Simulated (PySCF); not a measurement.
Delta-SCF ions had no search for a lower state. Excitations are Tamm–Dancoff values on a coarser integration grid. The basis has no diffuse functions, so Rydberg states are missing or too high.

C10H8, SMILES `C1=Cc2ccccc2C1=C` (charge 0, multiplicity 1)

Computed with PBE0-D3(BJ)/def2-TZVP // PBE0-D3(BJ)/def2-SVP run with PySCF.

```
Item                                                                    Result
------------------------------------------------  ----------------------------
HOMO                                                                  -6.31 eV
dipole moment                                                           0.46 D
HOMO–LUMO gap                                                          4.46 eV
LUMO                                                                  -1.85 eV
S1 excitation (TDA)                                                    3.60 eV
S1 oscillator strength                                                   0.025
brightest of the four lowest singlets (TDA)                            5.64 eV
T1 excitation (TDA)                                                    2.49 eV
S1–T1 gap (TDA)                                                        1.11 eV
vertical ionisation energy (Delta-SCF)                                 7.94 eV
adiabatic ionisation energy (no zero-point term)                       7.79 eV
hole reorganisation energy (four-point)                               0.333 eV
total energy                                                      -385.5388 Ha
cost                                              very roughly 15 core-minutes
```

```xyz
18

C      1.7822    -1.2513     1.7743
C      0.9906    -0.2854     1.2797
C      0.7501     1.0393     1.8676
C     -0.1062     1.7355     1.0831
C     -0.4839     0.9149    -0.0701
C     -1.3252     1.1681    -1.1492
C     -1.4940     0.1715    -2.1154
C     -0.8339    -1.0538    -2.0036
C      0.0127    -1.3116    -0.9198
C      0.1842    -0.3264     0.0422
H      2.3349    -1.1067     2.7060
H      1.9000    -2.2106     1.2642
H      1.2065     1.3819     2.7966
H     -0.4685     2.7483     1.2652
H     -1.8446     2.1251    -1.2423
H     -2.1509     0.3531    -2.9695
H     -0.9801    -1.8186    -2.7699
H      0.5261    -2.2733    -0.8391
```
